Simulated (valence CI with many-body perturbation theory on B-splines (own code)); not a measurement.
**Level structure of Ts77+**

Computed by valence CI with perturbative core correlation (CI+MBPT): four valence electrons over a frozen Dirac-Fock core [Kr], radial functions for each j: 7 s, 7 p, 8 d, 6 f, 4 g, 1 h, with the one-electron correlation potential Σ1, the two-electron term Σ2, the three-electron term Σ3, Breit, model QED; selected CI, second order for the rest, scaled by the run's own slope (own B-spline code, finite nucleus).

No measured spectrum was set against this ion. As an estimate, large intervals hold to a few tenths of a per cent, small ones and those within an open d or f shell to about a per cent. The list stops below the first excitations out of the core. Only levels of the ground parity were solved; by the run's estimate the other parity begins above the list, which can be wrong where configurations are misplaced. The start configuration was taken from a lighter ion of the sequence.

Levels 1 to 5 of 5, with energies above the lowest level, (4d3/2^4) J=0. "Leading %" is the weight of the configuration and term that name the level; weights of strongly mixed levels are sums over their largest components and can fall short, so below about 35 % the name and the second component can differ from the true leading terms, or belong to a minority configuration. In the jj column 3d3/2^4 stands for four electrons in 3d with j = 3/2.

| No. | Configuration | Term | J | E (cm⁻¹) | Leading % | Leading jj | g |
| --- | --- | --- | --- | --- | --- | --- | --- |
| 1 | 4d⁴ | ³P | 0 | 0 | 62 | 4d3/2^4 (100 %) |  |
| 2 | 4d⁴ | ⁵D | 1 | 1534100 | 51 | 4d3/2^3 4d5/2 (100 %) | 1.488 |
| 3 | 4d⁴ | ¹G | 4 | 1607800 | 28 | 4d3/2^3 4d5/2 (100 %) | 1.040 |
| 4 | 4d⁴ | ¹D | 2 | 1634300 | 23 | 4d3/2^3 4d5/2 (100 %) | 1.156 |
| 5 | 4d⁴ | ³F | 3 | 1650300 | 33 | 4d3/2^3 4d5/2 (100 %) | 1.076 |

The ionisation energy to 4d³ ²D3/2 of the next ion comes out as 6341.4 eV. All 5 levels together are meant to be complete up to 2187400 cm⁻¹.

The run behind this took 40 s of wall time on one thread of Arm Neoverse V1. The host was shared with other jobs, which can slow a run.
